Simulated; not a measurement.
Program: an electronic-structure code. Geometries: PBE0-D4/def2-TZVP. ΔE: electronic, gas phase. CBS: MP2 limit from def2 TZ/QZ plus the TZ coupled-cluster correction, frozen cores. DFT in def2-TZVPP. For Ge outer-core shells are correlated without core-valence functions, which leaves a few kJ/mol of doubt a bond. Scalar relativity is left out up to krypton. Each species was taken in one conformer, which may not be the lowest.

`B[N]([GeH3])C=C` + `[SiH3][SiH2]N[SiH2]Cl` → `BN([SiH2][SiH3])[SiH2]Cl` + `C=C[NH][GeH3]`  (ligand exchange at a B–N bond)

**Question.** Is it downhill or uphill in electronic energy at CCSD(T)/CBS, and by how much? (Estimate.)

**Answer.** The calculation gave: Uphill: ΔE = +27.1 kJ/mol.

**Question.** What do these levels give: r2SCAN-D4, PBE0-D4, ωB97M-V, PBE0, HF/def2-TZVPP, SCS-MP2/def2-TZVPP, CCSD/def2-TZVPP, CCSD(T)/def2-TZVPP, MP2/def2-QZVPP, HF/CBS(def2), MP2/CBS(def2), CCSD/CBS(def2)? (Estimate.)

**Answer.** The program gave: r2SCAN-D4 22.8, PBE0-D4 22.3, ωB97M-V 23.0, PBE0 22.2, HF/def2-TZVPP 16.0, SCS-MP2/def2-TZVPP 23.9, CCSD/def2-TZVPP 24.7, CCSD(T)/def2-TZVPP 25.8, MP2/def2-QZVPP 26.2, HF/CBS(def2) 15.6, MP2/CBS(def2) 26.8, CCSD/CBS(def2) 25.9 kJ/mol.

Largest T1 diagnostic among the species: 0.013.

In def2-TZVPP, CCSD(T) changes the Hartree–Fock value by +9.8 kJ/mol (the triples alone add +1.2 kJ/mol) and MP2 changes it by +9.6 kJ/mol.

Wall-clock times of runs on species here (11 to 15 atoms): PBE0-D4/def2-TZVPP single point (4 runs), 2.6 to 9 s each on 2 to 4 threads, plus one NVIDIA H100 GPU for 2 of the runs; PBE0-D4/def2-TZVP vibrational analysis (2 runs), 2.2 to 6.3 min each on 4 threads. They ran on AMD EPYC 7R13 or Arm Neoverse V1 (where recorded). Some hosts and some GPUs were shared, so the times are rough. The program was a development build.
